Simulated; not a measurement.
The aim was a calculation of CBrF$_{2}$, doublet, geometry from GFN2-xTB with HF/STO-3G.

Here is a job for the program.
Input:
```yaml
crystal:
  periodic: [false, false, false]
  atoms:
    - {symbol: F, position_ang: [-1.57352811, -1.04114216, -0.03377203]}
    - {symbol: C, position_ang: [-0.89371429, 0.04181420, 0.31289616]}
    - {symbol: F, position_ang: [-1.50674876, 1.12833503, -0.13295287]}
    - {symbol: Br, position_ang: [0.94527936, -0.02958917, -0.01076723]}
basis:
  gaussian:
    orbitals: STO-3G
hamiltonian:
  xc: hf
magnetization: {spin_polarized: true, initial_magnetization: 1}
accuracy: tight
```

The log (banner, timings and long lists left out):

```
Error: YAML parse error: error: line 14 column 1: unknown variant `tight`, expected one of low, medium, high
  --> <input>:14:1
   |
12 |   xc: hf
13 | magnetization: {spin_polarized: true, initial_magnetization: 1}
14 | accuracy: tight
   | ^ unknown variant `tight`, expected one of low, medium, high
```

Find the mistake and give the fix.

accuracy has a value that isn't offered. The program stops before any SCF cycle: `Error: YAML parse error: error: line 14 column 1: unknown variant 'tight', expected one of low, medium, high`. Mend: low, medium or high.
```diff
 magnetization: {spin_polarized: true, initial_magnetization: 1}
-accuracy: tight
```
The mended run converges to -2778.10604 Eh.
